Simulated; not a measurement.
Q: These are the eigenvalues of the occupied orbitals of an atom or ion with whole-number occupations (hartree). All-electron calculation, non-relativistic Kohn-Sham, LDA (Slater exchange, Perdew-Wang correlation), spin-unpolarised, spherical densities, point nucleus. Program: a radial shooting solver on a logarithmic mesh with Libxc functionals.

1s: -4648.995
2s: -1026.945
2p: -1006.754
3s: -420.6321
3p: -412.4055
3d: -399.2447

Which element is it, and in what charge state? The configuration may be excited.

A: Z = 100, fermium, charge +81: Fm81+ in [Ar] 3d1. The list shows which subshells hold electrons but not how many an open one holds; the 1s level, -4649 hartree, gives Z - s = 96.4 by -(Z - s)^2/2, which with screening narrows Z to a few neighbours, and the depths of the outer levels then fix element, charge and occupations together.

Cost: the run behind this needed 0.06 s (wall time) on one thread (processor not recorded).
